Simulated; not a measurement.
The gradient vanishes at this geometry of MoO2Cl2.

```xyz
5

Mo     0.2041     0.2041     0.0000
O      1.8765     0.0537     0.0000
O      0.0537     1.8765     0.0000
Cl    -2.1942     0.0598     0.0000
Cl     0.0598    -2.1942     0.0000
```
Charge 0, spin multiplicity 1.

Task: Is this stationary point a minimum or a saddle point for B3LYP (VWN5)/def2-TZVP with def2 ECPs, restricted? Give the evidence from the Hessian.

Result: Saddle of order 2, 243i, 73i cm⁻¹. Harmonic wavenumbers (cm⁻¹): 243i, 73i, 189, 194, 310, 356, 410, 970, 1011. The lowest imaginary mode moves mainly O2, O3. Stepping along it and relaxing lowers the energy by 87.0 kcal/mol: the bonds are kept, in a shape that is tetrahedral (that point against this one: Cl–Mo 2.26 against 2.40 Å; sorted bond angles differing by up to 62°), and the point group is then C2v (minimum).
